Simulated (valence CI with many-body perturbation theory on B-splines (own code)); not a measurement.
The numbers below are computed, except where a source is named.
## Rg⁷⁰⁺: what the settings do

Level of theory: configuration interaction combined with many-body perturbation theory (CI+MBPT): five valence electrons over a frozen Dirac-Fock core [Kr], a basis of 6 s, 6 p, 5 d, 5 f, 1 g functions for each j, with the one-electron correlation potential Σ1 (screened to all orders), the two-electron term Σ2, the three-electron term Σ3, Breit, model QED; selected single and double excitations, second order for the rest, scaled by the run's own slope (own B-spline code, finite nucleus).

No measured spectrum was set against this ion. As an estimate, large intervals hold to a few tenths of a per cent, small ones and those within an open d or f shell to about a per cent. The list stops below the first excitations out of the core. Only levels of the ground parity were solved; by the run's estimate the other parity begins above the list, which can be wrong where configurations are misplaced. The start configuration was taken from a lighter ion of the sequence.

The reference run has the lowest level (4d3/2^4 4d5/2) J=5/2 and an ionisation energy of 5192.47 eV. Its largest variational space holds 10000 state functions.

Levels are named by their leading jj configuration (3d3/2^4 stands for four electrons in 3d with j = 3/2), which in mixed levels can hold well under half, so a name can repeat and another be missing. Letters in brackets count levels of one name in rising energy.

Changed runs:
A. orbitals per symmetry with explicit Σ2 and valence Breit (the others get mean screening factors) 5 → 7
B. box radius (bohr) 2.1032 → 1.16
C. Breit term on → off; QED terms on → off; screening of Σ1 on → off
D. size limit of the variational space 10000 → 100; second order for the rest on → off (bad on purpose)

Excitation energies of the reference run in cm⁻¹, and shifts in cm⁻¹:

```csv
Level,Reference,A,B,C,D
(4d3/2^3 4d5/2^2) J=5/2 [a],1133190,+4.0,-0.8,+15091,-1229
(4d3/2^3 4d5/2^2) J=7/2 [a],1194230,+2.2,-0.2,+17498,-230
(4d3/2^3 4d5/2^2) J=11/2,1205550,+1.0,+0.3,+22664,-359
(4d3/2^3 4d5/2^2) J=3/2 [a],1205720,+1.0,+0.4,+14449,-77
(4d3/2^3 4d5/2^2) J=9/2,1236100,+1.2,0,+19695,+351
(4d3/2^3 4d5/2^2) J=5/2 [b],1259340,+0.1,+0.3,+17311,+1003
(4d3/2^3 4d5/2^2) J=7/2 [b],1280180,-0.4,+0.6,+17800,+1056
(4d3/2^3 4d5/2^2) J=1/2,1289650,0,+0.6,+15094,-876
(4d3/2^3 4d5/2^2) J=3/2 [b],1390380,-5.1,+2.1,+13869,+2905
Ionisation energy (eV),5192.47,+0.00069,+0.0013,+3.76,-0.95
```

Cost: 5 timed runs behind this needed 21 to 34 s of wall time each (median 31 s), on one thread of Intel Xeon 6975P-C (Granite Rapids). The hosts were shared, so the times are rough.
